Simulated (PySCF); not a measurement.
Cartesian coordinates in Å; atom numbers follow the order of the lines, from 1:
```xyz
23

C    -2.919   -0.707    0.789
C    -2.014   -0.388   -0.389
C    -0.754    0.383    0.003
C     0.103    0.774   -1.170
C     1.429    0.577   -1.170
C     2.113   -0.027    0.020
O     2.967   -1.056   -0.401
C     3.757   -1.573    0.620
Ge    0.549   -0.586    1.138
H    -3.246    0.212    1.301
H    -2.402   -1.334    1.535
H    -3.820   -1.252    0.470
H    -1.722   -1.322   -0.901
H    -2.577    0.200   -1.137
H    -1.060    1.296    0.551
H    -0.387    1.225   -2.042
H     2.052    0.847   -2.030
H     2.701    0.753    0.553
H     3.146   -2.015    1.434
H     4.391   -2.363    0.194
H     4.410   -0.799    1.074
H     0.579   -0.122    2.609
H     0.334   -2.112    1.076
```

Geometry: PBE0-D3(BJ)/def2-SVP; GIAO shifts from PySCF 2.14, gas phase, non-relativistic, averaged over equivalent atoms.

At PBE0/pcSseg-1 (247 basis functions, 92 s wall time on 1 thread of an Arm Neoverse N1, shared host):
```json
{"atoms": "C4", "δ (ppm)": "145.4"}
{"atoms": "C5", "δ (ppm)": "142.3"}
{"atoms": "C6", "δ (ppm)": "81.3"}
{"atoms": "C8", "δ (ppm)": "59.5"}
{"atoms": "C3", "δ (ppm)": "37.1"}
{"atoms": "C2", "δ (ppm)": "30.6"}
{"atoms": "C1", "δ (ppm)": "16.8"}
{"atoms": "O7", "δ (ppm)": "35.9"}
{"atoms": "Ge9", "δ (ppm)": "-112.9"}
{"atoms": "H17", "δ (ppm)": "6.21"}
{"atoms": "H16", "δ (ppm)": "5.94"}
{"atoms": "H22", "δ (ppm)": "4.62"}
{"atoms": "H18", "δ (ppm)": "4.15"}
{"atoms": "H23", "δ (ppm)": "3.97"}
{"atoms": "H19/H20/H21", "δ (ppm)": "3.18"}
{"atoms": "H15", "δ (ppm)": "1.90"}
{"atoms": "H14", "δ (ppm)": "1.79"}
{"atoms": "H13", "δ (ppm)": "1.14"}
{"atoms": "H10/H11/H12", "δ (ppm)": "0.97"}
```

Shifts are taken against calculated references (same method and geometry level): TMS for $^{13}$C (σ = 184.41 ppm), $^{1}$H (σ = 31.27 ppm); $^{17}$O (σ = 334.56 ppm) against H2O; $^{73}$Ge (σ = 1330.28 ppm) vs GeMe4.

Question: Estimate the result of repeating the calculation with KT2/pcSseg-1.

Answer: 
```json
{"atoms": "C4", "δ at KT2/pcSseg-1": "135.5", "change": "-9.9"}
{"atoms": "C5", "δ at KT2/pcSseg-1": "132.6", "change": "-9.7"}
{"atoms": "C6", "δ at KT2/pcSseg-1": "84.5", "change": "+3.2"}
{"atoms": "C8", "δ at KT2/pcSseg-1": "60.6", "change": "+1.1"}
{"atoms": "C3", "δ at KT2/pcSseg-1": "40.8", "change": "+3.7"}
{"atoms": "C2", "δ at KT2/pcSseg-1": "33.0", "change": "+2.4"}
{"atoms": "C1", "δ at KT2/pcSseg-1": "17.4", "change": "+0.6"}
{"atoms": "O7", "δ at KT2/pcSseg-1": "51.5", "change": "+15.6"}
{"atoms": "Ge9", "δ at KT2/pcSseg-1": "-140.4", "change": "-27.5"}
{"atoms": "H17", "δ at KT2/pcSseg-1": "6.12", "change": "-0.09"}
{"atoms": "H16", "δ at KT2/pcSseg-1": "5.84", "change": "-0.10"}
{"atoms": "H22", "δ at KT2/pcSseg-1": "4.71", "change": "+0.09"}
{"atoms": "H18", "δ at KT2/pcSseg-1": "4.49", "change": "+0.34"}
{"atoms": "H23", "δ at KT2/pcSseg-1": "3.93", "change": "-0.04"}
{"atoms": "H19/H20/H21", "δ at KT2/pcSseg-1": "3.30", "change": "+0.12"}
{"atoms": "H15", "δ at KT2/pcSseg-1": "2.20", "change": "+0.30"}
{"atoms": "H14", "δ at KT2/pcSseg-1": "1.92", "change": "+0.13"}
{"atoms": "H13", "δ at KT2/pcSseg-1": "1.18", "change": "+0.04"}
{"atoms": "H10/H11/H12", "δ at KT2/pcSseg-1": "1.02", "change": "+0.05"}
```

Shifts are taken against calculated references (same method and geometry level): $^{13}$C (σref 183.22), $^{1}$H (σref 31.18) vs TMS; H2O for $^{17}$O (σref 330.66); $^{73}$Ge (σref 1323.40) vs GeMe4.

The largest change is at Ge9 (germanium bonded to 2 C, 2 H, in a 5-membered ring). Cost: 247 basis functions, 120 s wall time on 1 thread of an Arm Neoverse N1, shared host. The order of the carbon signals is the same at both levels.

Relativistic effects, spin–orbit coupling among them, are left out; they matter for Ge and for the light atoms bonded to it. Experimental scales use liquid or dissolved standards, which lie at an offset from isolated H2O (liquid H2O: subtract about 36 ppm).
